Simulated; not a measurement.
Values are calculated unless marked as measured or tabulated.
Species: O3+. Configuration: [He] 2s1.75 2p1 3s0.25 (fractional occupations, a model configuration).

Code: a radial shooting solver on a logarithmic mesh with Libxc functionals. Model: scalar-relativistic Kohn-Sham, exchange-only PBE, spin-polarised, spherical densities, point nucleus; open shells are filled with parallel spins first.

Energy parts (eV):
| part | energy |
|---|---|
| total | -1921.282 |
| kinetic | 1924.141 |
| electron-nucleus | -4242.079 |
| Hartree | 572.779 |
| exchange | -176.123 |

Orbitals (lengths in bohr, moments of r in powers of bohr; r(max) is where P^2 peaks):
orbital  occ.  eigenvalue (eV)  r(max)     <r>
1s up       1        -590.9017  0.1291  0.1992
1s down     1        -589.3344  0.1290  0.1989
2s up       1         -82.8943  0.7980  0.9643
2s down  0.75         -78.2484  0.8057  0.9804
2p up       1         -68.7003  0.6914  0.9005
2p down     0         -64.0508  0.6983  0.9189
3s up    0.25         -26.3559   2.413   2.639
3p up       0         -22.8193   2.500   2.747

The highest occupied level is 3s up at -26.356 eV. The configuration is held as typed, so some empty levels lie below it. Spin moment in Bohr magnetons: 1.5. The density falls to 0.001 e/bohr^3 at r = 2.93 bohr.

Cost: the calculation behind this took 0.09 s (wall time) on one thread (processor not recorded).
